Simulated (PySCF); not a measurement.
This PySCF input asks for the NMR shieldings of `Cl[CH2][Ge@H]([Cl])[C]1=CC1`, C$_{4}$H$_{6}$Cl$_{2}$Ge; the geometry comes from GFN2-xTB.

```python
import basis_set_exchange as bse
import numpy as np
from pyscf import gto, dft
from pyscf.prop import nmr

atoms = """
Cl   -1.719877    2.161957   -0.584539
C    -2.068137    0.589240    0.167725
Ge   -0.850976   -0.768681   -0.648812
Cl   -1.286736   -2.622270    0.264521
C     0.966651   -0.287530   -0.253458
C     2.222936   -0.086413   -0.543022
C     1.863563    0.193415    0.875404
H    -3.120674    0.371392   -0.002195
H    -1.900167    0.695764    1.238509
H    -1.076764   -0.876971   -2.143224
H     3.014670   -0.088756   -1.252264
H     2.166453   -0.501211    1.650533
H     1.784669    1.220551    1.213095
"""
names = dict.fromkeys(["Cl", "C", "Ge", "H"], "pcSseg-1")
basis = {el: gto.basis.parse(bse.get_basis(n, elements=[el], fmt="nwchem")) for el, n in names.items()}
mol = gto.M(atom=atoms, basis=basis, charge=0, verbose=0)
mf = dft.RKS(mol, xc="PBE0")
mf.grids.level = 2
mf.grids.alignment = dft.numint.BLKSIZE   # the property module wants whole blocks of grid points
mf.conv_tol = 1e-9
mf.kernel()

calc = nmr.RKS(mf)   # GIAO
C = mf.mo_coeff
Co = C[:, mf.mo_occ > 0]
resp = mf.gen_response(singlet=True, hermi=2)
def vind(x):   # induced exchange potential for any number of trial vectors
    d = np.einsum("pi,xij,qj->xpq", C, 2 * x.reshape(-1, C.shape[1], Co.shape[1]), Co, optimize=True)
    return np.einsum("xpq,pi,qj->xij", resp(d - d.transpose(0, 2, 1)), C, Co, optimize=True).ravel()
mo1, _ = nmr.rhf.solve_mo1(calc, with_cphf=vind)
sigma = calc.kernel(mo1)
for i, s in enumerate(sigma):   # ppm
    print("%2d %-2s %9.2f" % (i, mol.atom_pure_symbol(i), np.trace(s) / 3))
```

**Question.** What does it print?

**Answer.** 
```
 0 Cl    933.35
 1 C     150.21
 2 Ge   1358.48
 3 Cl    981.80
 4 C      63.29
 5 C      46.14
 6 C     179.85
 7 H      28.20
 8 H      27.97
 9 H      25.94
10 H      23.33
11 H      30.57
12 H      30.61
```

These numbers come from an equivalent density-fitted implementation of the same equations, which agrees with the script to about 0.01 ppm for H and up to a few tenths of a ppm for heavy atoms, so last digits may differ.

Relativistic effects, spin–orbit coupling among them, are left out; they matter for Ge and for the light atoms bonded to it.

Size and cost of the density-fitted run: 187 basis functions, 56 s wall time on 1 thread of an Arm Neoverse N1, shared host; peak memory 0.99 GiB.
